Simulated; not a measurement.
A set of 12 reactions (ligand exchange), with CCSD(T)/CBS values in kJ/mol:

```csv
reaction,ΔE
`C[S][GeH3]` + `OC(O)=S` → `OC(=S)[O][GeH3]` + CH₃SH,10.9
`[CH3][Zn][CH2]C=O` + `FC(F)(F)[SeH]` → `[CH3][Zn][Se]C(F)(F)F` + `CC=O`,-122.5
`CB[CH](F)[AlH2]` + `BS` → `BSBC` + `F[CH2][AlH2]`,-35.6
`OC[SiH2]F` + HCl → `OC[SiH2]Cl` + H–F,30.1
`[F][GaH][Br]` + H₂Se → `[F][GaH][SeH]` + HBr,20.4
`B[SiH](F)I` + `C#C[SiH2]O` → `BO[SiH2]C#C` + `F[SiH2]I`,-145.7
`C[O][GeH]([CH3])[SH]` + `CC(C)(C)N` → `C[O][GeH]([CH3])[NH]C(C)(C)C` + H₂S,37.0
`F[SiH2][SiH2]Cl` + `BN[SiH3]` → `BN([SiH3])[SiH2]Cl` + `F[SiH3]`,-66.3
`N=C(S)N[SiH2]O` + `OCS` → `O[SiH2]OCS` + `N=C(N)S`,-64.6
`[CH3][AlH][SnH2][OH]` + CH₃NH₂ → `C[NH][SnH2][OH]` + `[CH3][AlH2]`,44.6
`C=NB[SeH]` + `N[SiH3]` → `[SiH3]NB[SeH]` + `C=N`,-33.4
`[CH3][AlH][O]CS` + `O[SiH2][SiH3]` → `[CH3][AlH][O][SiH2][SiH3]` + `OCS`,-3.0
```

Program: an electronic-structure code. Geometries: PBE0-D4/def2-TZVP. ΔE: electronic, gas phase. CCSD(T)/CBS is the MP2 limit (def2-TZVPP, def2-QZVPP) plus CCSD(T) − MP2 in def2-TZVPP, frozen cores. This one scheme is used for every species. DFT in def2-TZVPP. B3LYP here is the variant with VWN-RPA as its local correlation; programs differ in this. Elements past krypton have def2 core potentials. For Br, Ga, Ge, I, Se, Sn outer-core shells are correlated without core-valence functions, which leaves a few kJ/mol of doubt a bond. Scalar relativity is left out up to krypton. Each species was taken in one conformer, which may not be the lowest. Close contacts that the SMILES don't draw, and that count in the energies: I···B 2.62 Å in `B[SiH](F)I`; S···Al 2.56 Å in `[CH3][AlH][O]CS`.

Question: Give the mean, mean absolute and largest difference (level minus CCSD(T)/CBS, kJ/mol) for: r2SCAN-D4, B3LYP-D4, ωB97M-V, B2PLYP, r2SCAN, PBE0, B3LYP, MP2/def2-TZVPP, SCS-MP2/def2-TZVPP, CCSD/def2-TZVPP, HF/def2-QZVPP, MP2/def2-QZVPP, SCS-MP2/def2-QZVPP, CCSD/CBS(def2). (An estimate is asked.)

Answer: the program gave:
```
             level   mean  mean absolute  largest
         r2SCAN-D4    7.2            8.3     15.4
          B3LYP-D4    1.9            4.6     12.5
           ωB97M-V    1.8            2.7      7.1
            B2PLYP    1.2            5.3      8.3
            r2SCAN    7.8            8.9     15.9
              PBE0    9.4            9.9     21.7
             B3LYP    4.1            8.4     15.6
    MP2/def2-TZVPP   -1.0            3.3    -11.5
SCS-MP2/def2-TZVPP   -3.0            5.7    -12.6
   CCSD/def2-TZVPP   -1.4            3.9     -9.3
     HF/def2-QZVPP  -10.1           17.7    -53.1
    MP2/def2-QZVPP   -1.2            2.8    -11.0
SCS-MP2/def2-QZVPP   -3.2            4.9    -12.6
    CCSD/CBS(def2)   -1.4            2.8     -7.7
```

The largest T1 diagnostic in the set is 0.016, for `OC(O)=S` (customary mark 0.02).

CCSD(T)/CBS is a level of theory with its own doubt, and the functionals carry their triple-zeta basis error, so these figures describe this set and don't rank the functionals.

Wall times of runs on species here (2 to 26 atoms): PBE0-D4/def2-TZVPP single point (47 runs), 0.15 to 14 s each on 2 to 6 threads, plus one NVIDIA H100 GPU for 4 of the runs; r2SCAN-D4/def2-TZVPP single point (47 runs), 0.45 to 14 s each on 2 to 6 threads, plus one NVIDIA H100 GPU for 4 of the runs; wB97M-V/def2-TZVPP single point (47 runs), 0.55 to 42 s each on 2 to 6 threads, plus one NVIDIA H100 GPU for 4 of the runs; CCSD(T)/def2-QZVPP single point (13 runs), 0.75 s to 6.2 min each on 2 to 4 threads, plus one NVIDIA H100 GPU for 2 of the runs; PBE0-D4/def2-TZVP relaxation (47 runs), 0.6 s to 3.6 min each on 2 to 6 threads, plus one NVIDIA H100 GPU for 5 of the runs; PBE0-D4/def2-TZVP vibrational analysis (35 runs), 1.2 s to 5.1 min each on 2 to 4 threads, plus one NVIDIA H100 GPU for one of the runs. They ran on various AMD EPYC, Arm Neoverse and Intel Xeon processors (where recorded). Some hosts and some GPUs were shared with other jobs. The program was a development build.
